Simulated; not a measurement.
Reactions of C3H6Se, SMILES `C=C(C)[SeH]`.

Calculated with an electronic-structure code (gas phase, PBE0-D4/def2-TZVP geometries, no zero-point term in ΔE). CBS: MP2 limit from def2 TZ/QZ plus the TZ coupled-cluster correction, frozen cores. This one scheme is used for every species. DFT in def2-TZVPP. For Ge, Se outer-core shells are correlated without core-valence functions, which leaves a few kJ/mol of doubt a bond. Scalar relativity is left out up to krypton. Each species was taken in one conformer, which may not be the lowest.

```
                                                        reaction  HF/CBS(def2) (kcal/mol)  ωB97X-V (kcal/mol)  CCSD(T)/CBS(def2) (kcal/mol)
     `C=C(C)[SeH]` + `O[SiH]1CN1` → `O[Si]1([SeH])CN1` + propene                    -24.0               -22.4                         -22.6
`C=C(C)[SeH]` + `O[SiH2][SiH3]` → `O[SiH2][SiH2][SeH]` + propene                    -25.4               -24.0                         -24.7
                      `C=C(C)[SeH]` + `C=N` → `C=NC(=C)C` + H₂Se                     -3.9                -3.3                          -1.8
          `C=C(C)[SeH]` + `FC1C=N1` → `FC1([SeH])C=N1` + propene                      3.6                 3.4                           4.2
       `C=C(C)[SeH]` + `CO[SiH2]F` → `CO[SiH](F)[SeH]` + propene                    -25.0               -23.6                         -23.8
                  `C=C(C)[SeH]` + GeH₄ → `[GeH3][SeH]` + propene                    -25.8               -21.4                         -21.3
```

Largest T1 diagnostic: 0.012, for `O[SiH2][SiH3]`.

Wall-clock times of runs on species here (3 to 12 atoms): PBE0-D4/def2-TZVPP single point (15 runs), 0.56 to 4.2 s each on 2 to 4 threads; CCSD(T)/def2-TZVPP single point (15 runs), 1.4 s to 4.5 min each on 2 to 4 threads, plus one NVIDIA H100 GPU for one of the runs. They ran on various AMD EPYC, Arm Neoverse and Intel Xeon processors (where recorded). Some hosts and some GPUs were shared, and the program was a development build.
